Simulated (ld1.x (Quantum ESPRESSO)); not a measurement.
# Ra (Z = 88): TM pseudisation with PBE, fully relativistic reference atom.

radium (Ra), norm-conserving Troullier–Martins (Kleinman–Bylander form), made with ld1.x (Quantum ESPRESSO) 7.5 (PBE, fully relativistic). Core [Xe] 4f14 5d10, reference 6s2 6p6 6d0 7s2 7p0. Waves: 6s (bound): rc 3.00 bohr; 6p (bound): rc 2.20 bohr; 6d (bound, empty): rc 2.66 bohr. Local part: the d channel. Core correction: Bessel-smoothed model core inside 1.70 bohr.

Open shells are filled in proportion to 2j + 1 (rel_dist='average').

Occupied shells without a wave of their own: 7s. They enter only through the test configuration that unscreens the potential, and ld1.x also counts them in the model core charge.

- Cutoffs needed: 30 Ry and 45 Ry (the cutoffs (Ry, on a coarse ladder) from which the occupation-weighted sum of valence levels, in a spherical-Bessel basis at the reference potential, stays within 10 and 1 mRy of its value at 400 Ry)
- Ghost test: no extra level below or beside the all-electron valence levels (s, p1/2, p3/2, d3/2, d5/2, f tested) (spherical-Bessel basis up to 400 Ry, 20 bohr box)
- Largest excitation error: -2153 meV (all-electron minus pseudo) for 6s2 6p6 6d0 7s0 7p0, out of 7 test configurations

The potential misses its own reference levels by up to 0.4 eV. ld1.x takes every shell without a wave as core, so the model core holds the 7s electrons as well and exchange and correlation see them twice. This cancels in the reference configuration, but the file is broken for other ones, and its errors say nothing about a proper core correction.

The calculation behind this took 3.1 s (wall time) on one thread (processor not recorded).
